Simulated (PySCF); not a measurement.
C7H5CoO2, neutral, multiplicity 1. Atoms are numbered in the order given.

```xyz
15

Co     0.0929     0.0561     0.1058
C     -0.3781    -1.6369    -0.9949
C     -0.0142    -0.5986    -1.8893
C     -0.9038     0.4959    -1.6368
C     -1.8708     0.1000    -0.6438
C     -1.5349    -1.2085    -0.2333
H      0.1203    -2.6015    -0.8939
H      0.8101    -0.6107    -2.6011
H     -0.8730     1.4657    -2.1351
H     -2.6834     0.7153    -0.2591
H     -2.0415    -1.7964     0.5322
O      1.1239     2.6926     0.6148
C      0.7128     1.6303     0.4188
O      1.4559    -1.1289     2.3460
C      0.9089    -0.6484     1.4485
```

The structure is a stationary point at r2SCAN-D4/def2-SVP. The spin state was assumed, not searched. The isomer is the one that the SMILES or the coordinates give; other isomers of the formula were not compared.

Level of theory: PySCF with PBE0/def2-SVP.

ESP charges are fitted to the potential on shells at 1.4 to 2.0 van der Waals radii. Atomic charges (e):

```tsv
atom	Mulliken	ESP fit
Co1	-0.33	[?]
C2	-0.01	-0.03
C3	0.02	-0.22
C4	-0.03	-0.01
C5	0.01	-0.16
C6	0.00	-0.13
H7	0.05	0.16
H8	0.05	0.19
H9	0.05	0.15
H10	0.05	0.17
H11	0.05	0.17
O12	-0.08	[?]
C13	0.13	[?]
O14	-0.08	[?]
C15	0.12	[?]
```

Problem. Complete the blanks. (The exact figures need the calculation; the answer reports its results.)

Solution. 
- Co1, ESP fit: -0.59
- O12, ESP fit: -0.25
- C13, ESP fit: 0.40
- O14, ESP fit: -0.25
- C15, ESP fit: 0.40
